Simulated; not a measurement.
Program: an electronic-structure code.

Input:

```yaml
crystal:
  periodic: [false, false, false]
  atoms:
    - { symbol: Zr, position_ang: [-0.017776, -0.235335, 0.061474] }
    - { symbol: O, position_ang: [-0.213814, -0.210917, 2.098858] }
    - { symbol: H, position_ang: [-0.544421, 0.310584, 2.832412] }
    - { symbol: F, position_ang: [1.73499, 0.118436, -0.618721] }
    - { symbol: F, position_ang: [-1.046646, 1.282709, -0.452364] }
    - { symbol: "N", position_ang: [-0.985726, -1.716684, -0.904243] }
    - { symbol: H, position_ang: [-0.800881, -2.706448, -0.755829] }
    - { symbol: H, position_ang: [-1.69037, -1.611816, -1.630852] }
    - { symbol: F, position_ang: [0.88233, -2.020329, 1.27731] }
    - { symbol: H, position_ang: [0.482316, -1.429902, 1.999856] }
basis:
  gaussian: { orbitals: def2-SVP }
hamiltonian:
  xc: pbe0
  dispersion: d4
neb:
  order_check: false
  images: 7
  f_tol: 0.05
  max_iterations: 8
  initial_path: linear
  final_atoms:
    - { symbol: Zr, position_ang: [0.33037731, -0.54333066, -0.03322122] }
    - { symbol: O, position_ang: [-0.5651946, -0.57050341, 2.14746623] }
    - { symbol: H, position_ang: [-0.90016707, 0.2745868, 2.47225704] }
    - { symbol: F, position_ang: [1.60090327, -0.00216445, -1.36351256] }
    - { symbol: F, position_ang: [-0.48419882, 1.19070328, 0.24769104] }
    - { symbol: "N", position_ang: [-0.99483273, -1.7647943, -0.94121638] }
    - { symbol: H, position_ang: [-0.89020478, -2.77030001, -1.06194838] }
    - { symbol: H, position_ang: [-1.83770789, -1.46889422, -1.42965712] }
    - { symbol: F, position_ang: [1.54170415, -1.60117557, 1.04541507] }
    - { symbol: H, position_ang: [-0.00067684, -0.96382947, 2.82462727] }
  n_images: 5
```

Run as:

```bash
$ dft run input.yaml --threads 4 --pin off --max-ram 5120MiB --backend cpu --events-out ev --progress --plain --runs-dir out
```

Does this input run?

The program refused the input.

```
Error: YAML parse error: error: line 36 column 3: unknown field `n_images`, expected one of images, spring, climbing, order_check, relax_end_points, f_tol, exx_force_gate, max_iterations, max_displacement, density_extrapolation, optimiser, initial_path, freeze_fraction, magnetization_jump, magnetization_bend, levels_near_fermi, parallel_images, constraints, final_atoms
  --> <input>:36:3
   |
34 |     - { symbol: F, position_ang: [1.54170415, -1.60117557, 1.045415…
35 |     - { symbol: H, position_ang: [-0.00067684, -0.96382947, 2.82462…
36 |   n_images: 5
   |   ^ unknown field `n_images`, expected one of images, spring, climbing, order_check, relax_end_points, f_tol, exx_force_gate, max_iterations, max_displacement, density_extrapolation, optimiser, initial_path, freeze_fraction, magnetization_jump, magnetization_bend, levels_near_fermi, parallel_images, constraints, final_atoms
```

Run time: the PBE0-D4/def2-SVP path search behind this (10 atoms in its input) lasted 0.03 s of wall time on 4 threads of Intel Xeon Platinum 8259CL (Skylake/Cascade Lake). The host was shared, so the time is rough. The program was a development build.
